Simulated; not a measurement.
Reactions of CH7AlSSi (`[CH3][AlH][SiH2]S`).

Isolated molecules relaxed with PBE0-D4/def2-TZVP; ΔE leaves out vibrations. CCSD(T)/CBS is the MP2 limit (def2-TZVPP, def2-QZVPP) plus CCSD(T) − MP2 in def2-TZVPP, frozen cores. This one scheme is used for every species. Functionals use def2-TZVPP. Elements past krypton have def2 core potentials. For Br, Ge, In, Se outer-core shells are correlated without core-valence functions, which leaves a few kJ/mol of doubt a bond. Scalar relativity is left out up to krypton. One conformer a species, not always the lowest.

| reaction | HF/CBS(def2) (kJ/mol) | B2PLYP (kJ/mol) | ωB97M-V (kJ/mol) | CCSD/CBS(def2) (kJ/mol) |
| --- | --- | --- | --- | --- |
| `[CH3][AlH][SiH2]S` + `O=CBF` → `[CH3][AlH][CH]=O` + `FB[SiH2]S` | 44 | 39 | 37 | 42 |
| `[CH3][AlH][SiH2]S` + `OCO[SiH2]F` → `OCO[SiH2]S` + `[CH3][AlH][SiH2]F` | 26 | 22 | 20 | 22 |
| `[CH3][AlH][SiH2]S` + `[SH][GeH3]` → `[CH3][AlH][S][GeH3]` + `[SiH3]S` | -130 | -126 | -130 | -127 |
| `[CH3][AlH][SiH2]S` + `OCS` → `SCO[SiH2]S` + `[CH3][AlH2]` | -113 | -105 | -109 | -102 |
| `[CH3][AlH][SiH2]S` + H₂Se → `[CH3][AlH][SiH2][SeH]` + H₂S | -7 | -7 | -7 | -10 |
| `[CH3][AlH][SiH2]S` + `NC(N)=O` → `[AlH2][SiH2]S` + `CNC(N)=O` | 62 | 71 | 73 | 71 |
| `[CH3][AlH][SiH2]S` + CH₃OH → `CO[SiH2][AlH][CH3]` + H₂S | -28 | -21 | -20 | -19 |
| `[CH3][AlH][SiH2]S` + `C[SiH](F)CCl` → `[CH3][AlH][SiH2]F` + `C[SiH](S)CCl` | 22 | 20 | 20 | 19 |
| `[CH3][AlH][SiH2]S` + `C[O][In]([OH])[Br]` → `C[O][AlH][SiH2]S` + `[CH3][In]([OH])[Br]` | -125 | -127 | -128 | -124 |
| `[CH3][AlH][SiH2]S` + `C=C=C(O)Cl` → `C=C=C(O)[SiH2]S` + `[CH3][AlH][Cl]` | -265 | -248 | -250 | -251 |

Task: Give the CCSD(T)/CBS values in the same order. (An estimate is asked.)

Result: The calculation gave: 41, 22, -128, -102, -10, 72, -18, 19, -123, -248 kJ/mol.

Largest T1 diagnostic: 0.015, for `O=CBF`.

Wall-clock times of runs on species here (3 to 14 atoms): PBE0-D4/def2-TZVPP single point (29 runs), 0.25 to 6 s each on 2 to 4 threads; wB97M-V/def2-TZVPP single point (29 runs), 0.7 to 19 s each on 2 to 4 threads; CCSD(T)/def2-QZVPP single point (4 runs), 7.5 s to 6.2 min each on 2 threads; CCSD(T)/def2-TZVPP single point (29 runs), 0.3 s to 17 min each on 2 to 4 threads, plus one NVIDIA H100 GPU for 2 of the runs. They ran on various AMD EPYC, Arm Neoverse and Intel Xeon processors (where recorded). Some hosts and some GPUs were shared with other jobs. The program was a development build.
